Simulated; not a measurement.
The numbers below are computed, except where a source is named.
Exchange energies: the exact (Fock) value of the Kohn-Sham orbitals and density-functional approximations, in hartree. Species: C2+ [He] 2s2; Ag [Kr] 4d10 5s1; No+ [Rn] 5f14 7s1; Ca [Ar] 4s2; Ra [Rn] 7s2. Level of theory: non-relativistic Kohn-Sham, exchange-only PBE, spin-polarised, spherical densities, point nucleus (a radial shooting solver on a logarithmic mesh with Libxc functionals). Every spin shell is full or empty, so the densities are truly spherical. Functionals are evaluated on that one density, not self-consistently.

exact: C2+ -4.30142; Ag -143.808; No+ -511.554; Ca -35.1658; Ra -401.248
LDA: C2+ -3.7496; Ag -136.73; No+ -494.38; Ca -32.578; Ra -386.46
PBE: C2+ -4.2613; Ag -143.27; No+ -510.08; Ca -34.997; Ra -399.74
PBEsol: C2+ -4.0752; Ag -140.55; No+ -503.45; Ca -34.023; Ra -394.15
revPBE: C2+ -4.3138; Ag -143.48; No+ -510.43; Ca -35.117; Ra -400.05
PW91: C2+ -4.2755; Ag -143.87; No+ -511.95; Ca -35.148; Ra -401.27
PW86: C2+ -4.3342; Ag -143.66; No+ -509.37; Ca -35.326; Ra -399.42
SCAN: C2+ -4.2881; Ag -144.12; No+ -511.67; Ca -35.262; Ra -401.26
r2SCAN: C2+ -4.2850; Ag -143.73; No+ -510.50; Ca -35.160; Ra -400.30
MS2: C2+ -4.3264; Ag -143.06; No+ -508.27; Ca -35.170; Ra -398.41
TASK: C2+ -4.1843; Ag -140.57; No+ -503.24; Ca -34.084; Ra -394.03

Timing: 5 timed runs behind this took 0.12 to 0.51 s of wall time each (median 0.34 s), on one thread (processor not recorded).
